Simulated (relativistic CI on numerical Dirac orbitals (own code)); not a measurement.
# Fr¹⁵⁺: sensitivity of the levels to the model

Base calculation: Dirac-Coulomb-Breit CI, separate exchange-only KLI orbitals for each configuration, model QED (radiative potential, 1s self-energy scaled to tabulated hydrogen-like ionisation energies), unscaled Slater integrals.

CI space (outside the closed core [Kr] 4d10 4f14): 5s²5p⁶5d⁴, 5s²5p⁶5d³5f, 5s²5p⁵5d⁵, 5s²5p⁶5d³6s, 5s²5p⁶5d³6p, 5s²5p⁶5d³5g, 5s5p⁶5d⁵, 5s²5p⁵5d⁴5f, 5s²5p⁶5d²5f6s, 5s²5p⁶5d²6s6p, 5s²5p⁶5d³6d, 5s²5p⁵5d⁴5g, 5s5p⁶5d⁴5f, 5s²5p⁶5d³7s, 5s²5p⁵5d⁴6s, 5s²5p⁶5d³6f, 5s²5p⁶5d³7p, 5s²5p⁶5d³8s, 5s²5p⁶5d²5f², 5s²5p⁶5d5f³, 5s²5p⁶5d5f²6s, 5s²5p⁶5d5f²6p, 5s²5p⁶5d5f²5g, 5s²5p⁶5d²6s², 5s²5p⁶5d5f6s², 5s²5p⁶5d6s²6p, 5s²5p⁶5d5g6s², 5s²5p⁶5d²6p², 5s²5p⁶5d5f6p², 5s²5p⁶5d6s6p², 5s²5p⁶5d6p³, 5s²5p⁶5d5g6p², 5p⁶5d⁶, 5p⁵5d⁷. Double excitations out of closed p, d and f shells are left out; levels of such configurations are missing from the list, as are those of other unlisted configurations, and high levels can miss mixing partners. These lack a partner that the ground configuration has and come out too high: 5s²5p⁵5d⁴5f, 5s²5p⁶5d³6d, 5s²5p⁵5d⁴5g, 5s5p⁶5d⁴5f, 5s²5p⁶5d³7s.

The lowest level and the first level of each name with at least 55 % of one term (blank where a level has no safe partner in the second run):

```csv
Level,Base (cm⁻¹),Shift (cm⁻¹)
5s²5p⁶5d⁴ ³P0,0,0
5s²5p⁶5d⁴ ⁵D1,35326,+5
5s²5p⁶5d⁴ ⁵D2,53001,+524
5s²5p⁶5d⁴ ⁵D0,87512,+189
5s²5p⁶5d⁴ ³H5,101981,+1721
5s²5p⁶5d⁴ ³G4,114419,+2213
5s²5p⁶5d⁴ ³G5,155276,+2013
5s²5p⁶5d⁴ ³D1,155383,+1568
5s²5p⁶5d⁴ ¹S0,194637,+4241
5s²5p⁶5d⁴ ¹D2,201319,+3053
5s²5p⁶5d³6s ⁵F1,636560,
5s²5p⁶5d³6s ⁵F3,676902,
5s²5p⁶5d³6s ³P0,705438,
5s²5p⁶5d³6s ⁵P3,721667,
```

At this charge energies of transitions that change n are usually good to better than 1 %, and those within a shell (Δn = 0) to a few per cent. Terms inside the open d or f shell come out 10 to 20 % too wide with unscaled integrals. Levels and lines within the n = 5 or 6 shells can be off by up to 10 % or somewhat more, and those that change n by about 2 %, since core polarisation is missing.

(1) One thing was changed in a second run, which moved the levels as shown. Which?
A. Breit term removed
B. valence Slater integrals scaled by 0.9
C. only the first configuration
D. QED terms removed

Results:

(1) C. Only the first configuration. With fewer configurations the levels that remain lose their mixing partners.

LS names give the leading component of a level, which can be under half, so a name can repeat, a term be missing and a line seem to break the LS rules.

Cost: of two timed runs behind this, the shorter needed 0.12 s of wall time and the longer 16 s, on one thread of AMD EPYC 7B13 (Zen 3). The hosts were shared, so the times are rough.
